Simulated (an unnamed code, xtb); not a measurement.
**Two isomers of C6H8S**

We compare X, `C=C(C)C(C)=C=S`, a singlet, with Y, `C=CC1=CSCC1`, a singlet. Both are isolated molecules in the gas phase, relaxed with PBE0-D3(BJ)/def2-SVP; the shapes shown needn't be the lowest conformers.

X (Å):

```yaml
atoms:
  - { symbol: C, position_ang: [-0.6662, -0.5122, -0.4459] }
  - { symbol: C, position_ang: [-0.6528, 0.5996, 0.3115] }
  - { symbol: C, position_ang: [-1.4175, 0.6844, 1.6004] }
  - { symbol: C, position_ang: [0.1167, 1.7861, -0.0940] }
  - { symbol: C, position_ang: [0.9176, 1.7912, -1.3720] }
  - { symbol: C, position_ang: [0.1237, 2.8795, 0.6551] }
  - { symbol: S, position_ang: [0.1507, 4.1802, 1.5155] }
  - { symbol: H, position_ang: [-0.1163, -0.5907, -1.3853] }
  - { symbol: H, position_ang: [-1.2416, -1.3870, -0.1340] }
  - { symbol: H, position_ang: [-0.7433, 0.8897, 2.4477] }
  - { symbol: H, position_ang: [-2.1521, 1.5053, 1.5717] }
  - { symbol: H, position_ang: [-1.9542, -0.2512, 1.8059] }
  - { symbol: H, position_ang: [1.4309, 2.7495, -1.5238] }
  - { symbol: H, position_ang: [1.6770, 0.9932, -1.3513] }
  - { symbol: H, position_ang: [0.2596, 1.6122, -2.2374] }
```

Y (Å):

```yaml
atoms:
  - { symbol: C, position_ang: [-1.6771, 0.9928, -1.9592] }
  - { symbol: C, position_ang: [-1.6885, 1.5720, -0.7474] }
  - { symbol: C, position_ang: [-0.6807, 1.4020, 0.2785] }
  - { symbol: C, position_ang: [-0.7672, 1.9435, 1.5140] }
  - { symbol: C, position_ang: [1.5200, 0.8878, 1.2124] }
  - { symbol: C, position_ang: [0.5254, 0.5085, 0.1162] }
  - { symbol: S, position_ang: [0.5428, 1.5716, 2.6052] }
  - { symbol: H, position_ang: [-0.8690, 0.3281, -2.2764] }
  - { symbol: H, position_ang: [-2.4841, 1.1657, -2.6745] }
  - { symbol: H, position_ang: [-2.5259, 2.2281, -0.4842] }
  - { symbol: H, position_ang: [-1.5951, 2.5583, 1.8737] }
  - { symbol: H, position_ang: [2.1176, 0.0404, 1.5739] }
  - { symbol: H, position_ang: [2.2055, 1.6791, 0.8717] }
  - { symbol: H, position_ang: [0.2048, -0.5454, 0.2138] }
  - { symbol: H, position_ang: [0.9903, 0.6091, -0.8770] }
```

Question: Estimate which is lower in electronic energy at CCSD(T)/def2-SVP + ΔMP2/def2-TZVPP, and by roughly how much.

Answer: The CCSD(T)/def2-SVP + ΔMP2/def2-TZVPP calculation puts structure Y lower, by 15.1 kcal/mol.

Level by level:

| level | geometry | E(Y) − E(X) (kcal/mol) | departure from the last row (kcal/mol) | job, with rough time for the two |
| --- | --- | --- | --- | --- |
| GFN2-xTB | GFN2-xTB | −18.0 | −2.9 | optimisation |
| HF/STO-3G | GFN2-xTB | −40.6 | −25.5 | single point, 0.4 s |
| r2SCAN-D4/def2-SVP | GFN2-xTB | −13.1 | +2.0 | single point, 4.3 s |
| PBE0-D3(BJ)/def2-SVP | PBE0-D3(BJ)/def2-SVP | −17.3 | −2.2 | optimisation, 41 s |
| HF/def2-SVP | PBE0-D3(BJ)/def2-SVP | −14.9 | +0.2 | part of the CCSD(T) run |
| MP2/def2-SVP | PBE0-D3(BJ)/def2-SVP | −12.5 | +2.6 | part of the CCSD(T) run |
| CCSD(T)/def2-SVP | PBE0-D3(BJ)/def2-SVP | −12.4 | +2.7 | single point |
| CCSD(T)/def2-SVP + ΔMP2/def2-TZVPP | PBE0-D3(BJ)/def2-SVP | −15.1 |  | single point, 79 s |

As drawn, Y has 2 C–S in place of 1 C=S. Structure X has no ring, Y a 5-membered ring.

None of the levels shown reverses the order. The largest departure from CCSD(T)/def2-SVP + ΔMP2/def2-TZVPP is that of HF/STO-3G, 25.5 kcal/mol. The last row adds to CCSD(T) the change of the MP2 difference between the two basis sets, here −2.7 kcal/mol.

With thermal terms from frequencies at re-optimised GFN2-xTB minima (ideal gas, soft modes damped towards free rotors, one conformer each, 298.15 K, 1 atm): the zero-point term adds +1.1 kcal/mol; ΔH is −14.9 and ΔG −13.0 kcal/mol.

The correlated steps freeze 11 core orbitals. Codes used: unnamed code, xtb 6.7.1; the last row on 4 threads of Arm Neoverse V1 on a shared host.
